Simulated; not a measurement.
Reactions of H$_{4}$SSeSi, SMILES `S[SiH2][SeH]`.

Calculated with an electronic-structure code (gas phase, PBE0-D4/def2-TZVP geometries, no zero-point term in ΔE). CCSD(T)/CBS adds triple-zeta CCSD(T) − MP2 to the extrapolated MP2 energy (def2 sets, frozen cores). This one scheme is used for every species. Functionals use def2-TZVPP. B3LYP here is the variant with VWN-RPA as its local correlation; programs differ in this. Elements past krypton have def2 core potentials. For Se, Te outer-core shells are correlated without core-valence functions, which leaves a few kJ/mol of doubt a bond. Scalar relativity is left out up to krypton. Each species was taken in one conformer, which may not be the lowest. Close contacts that the SMILES don't draw, and that count in the energies: S···Al 2.50 Å in `N[SiH2][AlH][SiH2]S`.

```tsv
reaction	PBE-D4 (eV)	HF/CBS(def2) (eV)	B3LYP-D4 (eV)	CCSD(T)/CBS(def2) (eV)
`S[SiH2][SeH]` + `C=C(CCl)[SiH2]F` → `C=C([SeH])[SiH2]F` + `S[SiH2]CCl`	0.70	0.80	0.71	0.73
`S[SiH2][SeH]` + `C[Se]P` → `P[Se][SiH2][SeH]` + CH₃SH	0.02	0.04	0.03	0.02
`S[SiH2][SeH]` + `[NH2][AlH2]` → `[NH2][AlH][SeH]` + `[SiH3]S`	-0.55	-0.69	-0.58	-0.61
`S[SiH2][SeH]` + `CC[Si]SC` → `CC[SiH2][SeH]` + `CS[Si]S`	-0.65	-0.63	-0.63	-0.61
`S[SiH2][SeH]` + NH₃ → `N[SiH2][SeH]` + H₂S	0.12	-0.08	0.03	0.05
`S[SiH2][SeH]` + `CB(F)O[SiH3]` → `CB(F)[SeH]` + `[SiH3]O[SiH2]S`	0.28	0.27	0.25	0.24
`S[SiH2][SeH]` + `N[SiH2][AlH][SeH]` → `N[SiH2][AlH][SiH2]S` + `[SeH][SeH]`	1.46	2.04	1.65	1.79
`S[SiH2][SeH]` + H₂Te → `[SeH][SiH2][TeH]` + H₂S	-0.04	0.02	-0.02	-0.06
```

Largest T1 diagnostic: 0.015, for `CS[Si]S`.

Wall times of runs on species here (3 to 13 atoms): PBE-D4/def2-TZVPP single point (24 runs), 0.2 to 16 s each on 2 to 4 threads, plus one NVIDIA H100 GPU for one of the runs; PBE0-D4/def2-TZVP vibrational analysis (19 runs), 1.5 s to 7.7 min each on 2 to 4 threads. They ran on various AMD EPYC, Arm Neoverse and Intel Xeon processors (where recorded). Some hosts and some GPUs were shared with other jobs. The program was a development build.
